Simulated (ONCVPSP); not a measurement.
## LDA (Perdew-Wang 92) ONCV dataset for Eu (Z = 63), scalar-relativistic all-electron reference.

- Element: Eu (Z = 63)
- Generator: ONCVPSP 4.0.1
- Type: optimised norm-conserving Vanderbilt (ONCV)
- Functional: LDA (Perdew-Wang 92)
- Relativity: scalar-relativistic
- Frozen core: [Kr] 4d10
- Valence charge: 17
- Reference configuration: 4f7 5s2 5p6 6s2
- Partial waves: 5s+6s: rc 2.00 bohr, ncon 4, nbas 8, qcut 5.2 1/bohr, 2 projectors; 5p: rc 2.15 bohr, ncon 3, nbas 6, qcut 5.4 1/bohr, 3 projectors, debl 2.3 Ha; d scattering state at 0.11 Ha: rc 1.85 bohr, ncon 5, nbas 9, qcut 5.7 1/bohr, 2 projectors, debl 1.7 Ha; 4f: rc 0.90 bohr, ncon 4, nbas 8, qcut 17.4 1/bohr, 2 projectors, debl 3.8 Ha
- Local potential: polynomial inside 0.75 bohr (lpopt 5, dvloc0 1 Ha)
- Core correction: Teter function, fcfact 3.75, rcfact 1.3

(1) Does the generator finish with these settings?

Answers

(1) No. ONCVPSP 4.0.1 stopped with "sratom123: lschfb convergence ERROR n,l,iter= 4 3 4": the all-electron bound-state solver failed for one shell.

Cost: the ONCVPSP run behind this lasted 0.05 s of wall time on one thread (processor not recorded).
